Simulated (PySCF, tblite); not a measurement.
Isomers of C7H10P2S, one GFN2-xTB conformer each. Single-point energies are computed at PBE0/pcSseg-1 (PySCF, gas phase, no added dispersion term), electronic only.

Problem. Rank them by PBE0/pcSseg-1 energy, lowest first (kJ/mol).
A. `[CH3:1][P@H:2](=[S:3])[c:4]1[cH:5][cH:6][cH:7][cH:8][c:9]1[PH2:10]` with C1–P2–C4–C5 39°, C8–C9–P10–H 121° and 27°
B. `[CH3:1][CH2:2][c:3]1[cH:4][p:5][cH:6][c:7]([S:8][CH3:9])[p:10]1` with C1–C2–C3–C4 -95°, C6–C7–S8–C9 180°
C. `[CH3:1][S:2][c:3]1[cH:4][p:5][c:6]([CH3:7])[p:8][c:9]1[CH3:10]` with C1–S2–C3–C4 0°

Solution. A (0.0), C (78.0), B (84.4).

Neighbours about 10 kJ/mol apart or less (CSc1cpc(C)pc1C and CCc1cpcc(SC)p1) can change places with a better method, another conformer or zero-point energy. GFN2-xTB itself gives, in the same order: 0.0, 160.6, 156.0. Both levels put the same isomer lowest; measured from each level's own lowest isomer, the values differ by up to 82.6 kJ/mol (CSc1cpc(C)pc1C: 160.6 against 78.0).

Problem. Which frontier levels, dipoles and rotational constants go with these structures?

Solution. 
| SMILES | HOMO (eV, PBE0/pcSseg-1) | LUMO (eV) | dipole (D) | A, B, C (MHz) |
| --- | --- | --- | --- | --- |
| C[P@H](=S)c1ccccc1P | -6.46 | -1.17 | 4.26 | 1153, 689.6, 516.3 |
| CSc1cpc(C)pc1C | -6.42 | -1.90 | 1.68 | 1489, 605.7, 434.0 |
| CCc1cpcc(SC)p1 | -6.38 | -2.29 | 1.95 | 1189, 641.7, 434.7 |

Problem. What happens when harmonic zero-point energies from GFN2-xTB frequencies are added?

Solution. 
```csv
SMILES,ZPE (kJ/mol),electronic (kJ/mol),with ZPE (kJ/mol)
C[P@H](=S)c1ccccc1P,375.8,0.0,0.0
CSc1cpc(C)pc1C,389.7,78.0,91.9
CCc1cpcc(SC)p1,392.0,84.4,100.6
```

The zero-point energies span 16.2 kJ/mol. The order is unchanged.

Wall time of the runs with 20 atoms in the input, where recorded: PBE0/pcSseg-1 NMR shielding in PySCF (3 runs), 56 s to 3.4 min each. They ran on one thread of Arm Neoverse V1 or Intel Xeon Platinum 8259CL (where recorded). Each time covers all that its run computed. Some hosts were shared with other jobs, which can slow a run.
